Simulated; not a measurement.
Two isomers of C2H6OSSi: A = `O/C([SiH3])=C/S`, B = `C=C(S)O[SiH3]`.

Program: an electronic-structure code. Geometries: PBE0-D4/def2-TZVP. ΔE: electronic, gas phase. CBS: MP2 limit from def2 TZ/QZ plus the TZ coupled-cluster correction, frozen cores. Functionals use def2-TZVPP. B3LYP here is the variant with VWN-RPA as its local correlation; programs differ in this. One conformer a species, not always the lowest.

Question: Which isomer does CCSD(T)/CBS put lower? Give the gap. (Best estimate.)

Answer: Computed: B, by 22.9 kcal/mol.

Question: Give E(B) − E(A) in kcal/mol with B3LYP, PBE-D4, HF/def2-TZVPP, PBE0-D4, CCSD/def2-TZVPP, CCSD(T)/def2-TZVPP, ωB97M-V. (Estimate.)

Answer: Computed: B3LYP -23.1, PBE-D4 -19.6, HF/def2-TZVPP -26.1, PBE0-D4 -20.6, CCSD/def2-TZVPP -23.4, CCSD(T)/def2-TZVPP -22.9, ωB97M-V -22.4. None reverses the order clearly.

Question: Does the order hold for the free energy at 298.15 K (harmonic terms from PBE0-D4)? (Best estimate.)

Answer: the program gave: Yes: G(B) − G(A) = -22.9 kcal/mol, for one conformer each.

Largest T1 diagnostic: 0.013.

At CCSD(T), def2-SVP lies +1.5 kcal/mol from the extrapolated value and def2-TZVPP +0.0 kcal/mol. Leaving LDA and LC-ωPBE aside and taking each functional with its dispersion term where it has one, the values, not all of them listed here, spread over 4.9 kcal/mol, from BHLYP-D4 to PBE-D4.

Wall times of runs on species here (11 atoms): PBE-D4/def2-TZVPP single point (2 runs), 2.8 to 3.3 s each; BHLYP-D4/def2-TZVPP single point (2 runs), 3.6 to 4.3 s each; wB97M-V/def2-TZVPP single point (2 runs), 13 to 15 s each; PBE0-D4/def2-TZVP vibrational analysis (2 runs), 2.8 to 3.3 min each. They ran on 4 threads of Arm Neoverse V1. The hosts were shared, and the program was a development build.
